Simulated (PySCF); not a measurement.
# Bond curve of FrP

Set-up: basis Fr cc-pVTZ-X2C, P cc-pVTZ-DK; spin-free X2C with a Gaussian nucleus; PySCF 2.14. Energies in eV from Fr + P in their ground configurations at the same level. State: ³Σ⁻ (triplet), unpaired electrons π ↑↑.

All columns are PBE0. A positive dipole means Fr(−)P(+).

| R (Å) | E (eV) | μ (D) | Mulliken charge on Fr (basis-dependent) | HOMO (eV) | LUMO (eV) | Mayer bond order | ⟨S²⟩ |
| --- | --- | --- | --- | --- | --- | --- | --- |
| 2.876 | -0.857 | -7.22 | 0.47 | -3.64 | -1.51 | 0.94 | 2.01 |
| 3.010 | -1.101 | -7.88 | 0.50 | -3.64 | -1.35 | 0.89 | 2.01 |
| 3.143 | -1.232 | -8.48 | 0.52 | -3.61 | -1.22 | 0.86 | 2.01 |
| 3.244 | -1.277 | -8.88 | 0.52 | -3.58 | -1.24 | 0.84 | 2.02 |
| 3.344 | -1.289 | -9.25 | 0.52 | -3.55 | -1.29 | 0.84 | 2.02 |
| 3.444 | -1.275 | -9.59 | 0.51 | -3.51 | -1.35 | 0.83 | 2.02 |
| 3.578 | -1.229 | -9.98 | 0.50 | -3.45 | -1.41 | 0.83 | 2.03 |
| 3.745 | -1.142 | -10.35 | 0.48 | -3.37 | -1.49 | 0.83 | 2.05 |
| 3.946 | -1.017 | -10.58 | 0.46 | -3.28 | -1.58 | 0.82 | 2.09 |
| 4.213 | -0.844 | -10.51 | 0.43 | -3.19 | -1.67 | 0.77 | 2.18 |

A fit through these points gives, at Re = 3.335 Å, μ = -9.22 D and dμ/dR = -3.55 D/Å; the reduced mass is 27.2 u.

How strong is the fundamental in the double-harmonic approximation, I = 42.26·(dμ/dR)²/μred km/mol?

I = 42.26·(-3.55)²/27.2 = 19.6 km/mol at PBE0.

⟨S²⟩ of the unrestricted solution departs from its pure value on part of the curve, where spin states mix. Spin–orbit coupling is left out, which matters for elements this heavy, above all for dissociation energies. The state was picked by a PBE0 search and need not be the measured ground state.
